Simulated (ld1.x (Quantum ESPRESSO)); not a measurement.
PBE ultrasoft dataset for Cm, scalar-relativistic all-electron reference.

ld1.x (Quantum ESPRESSO) 7.5 was run on this input:

```
&input
   title='Cm', zed=96., rel=1, dft='PBE', iswitch=3,
   config='[Rn] 5f7 6d1 7s2 7p0',
   nld=4, rlderiv=3.30, eminld=-6.0, emaxld=5.0, deld=0.02
 /
 &inputp
   pseudotype=3, tm=.true., lloc=-1, rcloc=2.60,
   nlcc=.true., new_core_ps=.true., rcore=1.50,
   which_augfun='PSQ', rmatch_augfun=1.20,
   file_pseudopw='Cm.UPF', file_wfcaegen='ae.wfc', file_wfcncgen='nc.wfc', file_beta='beta', file_chi='chi', file_wfcusgen='us.wfc'
 /
8
6S  1  0   2.00   0.00  1.75  2.20  0.0
7S  2  0   2.00   0.00  1.75  2.20  0.0
6P  2  1   6.00   0.00  2.20  2.65  0.0
7P  3  1   0.00   0.00  2.20  2.65  0.0
6D  3  2   1.00   0.00  2.50  3.05  0.0
6D  3  2   0.00   0.40  2.50  3.05  0.0
5F  4  3   7.00   0.00  1.35  1.50  0.0
5F  4  3   0.00   0.60  1.35  1.50  0.0
 &test
   configts(1)='5f7 6s2 6p6 6d1 7s2 7p0'
 /
```

Command:

```bash
ld1.x < Cm.in > Cm.out
```

Resulting log (shortened: banner, matrices, multipoles, cross overlaps and the repeated all-electron block are left out):

```
[... start of the log left out ...]
     s(6D/6D) =  1.000000  <r> =   3.2064  <r2> =   12.6184  r(max) =   2.2494
     s(7S/7S) =  1.000000  <r> =   3.8264  <r2> =   16.6147  r(max) =   3.2322
     s(7P/7P) =  1.000000  <r> =   5.9891  <r2> =   41.5126  r(max) =   4.8218

     ------------------------ End of All-electron run ------------------------

     --------------------- Generating US pseudopotential ---------------------

      Generating local potential from pseudized AE potential:
      Matching radius rcloc =   2.6000

      Local pseudo, rcloc= 2.613 Estimated cut-off energy=     3.68 Ry

      Computing core charge for nlcc:

       r > 1.51 : true rho core
      Core charge pseudized with two Bessel functions
      Integrated core pseudo-charge :   8.73
      Wfc-us  6S rcutus= 2.194  Estimated cut-off energy=    11.67 Ry
      Wfc-us  7S rcutus= 2.194  Estimated cut-off energy=    23.41 Ry
      Wfc-us  6P rcutus= 2.680  Estimated cut-off energy=    12.00 Ry
      Wfc-us  7P rcutus= 2.680  Estimated cut-off energy=    22.11 Ry
      Wfc-us  6D rcutus= 3.036  Estimated cut-off energy=    12.34 Ry
      Wfc-us  6D rcutus= 3.036  Estimated cut-off energy=    14.97 Ry
      Wfc-us  5F rcutus= 1.508  Estimated cut-off energy=    69.65 Ry
      Wfc-us  5F rcutus= 1.508  Estimated cut-off energy=    78.25 Ry

     Q pseudized with Bessel functions
     Expected ecutrho=     398.4381 due to l1=  3   l2=  3

 %%%%%%%%%%%%%%%%%%%%%%%%%%%%%%%%%%%%%%%%%%%%%%%%%%%%%%%%%%%%%%%%%%%%%%%%%%%%%%
     Error in routine chargeps (1):
     negative rho
 %%%%%%%%%%%%%%%%%%%%%%%%%%%%%%%%%%%%%%%%%%%%%%%%%%%%%%%%%%%%%%%%%%%%%%%%%%%%%%

     stopping ...
```

The run stopped because the spherical valence density built from the smooth waves and the augmentation charge turned negative at some radius.

The run took about 0.24 s on one core of a shared server CPU.
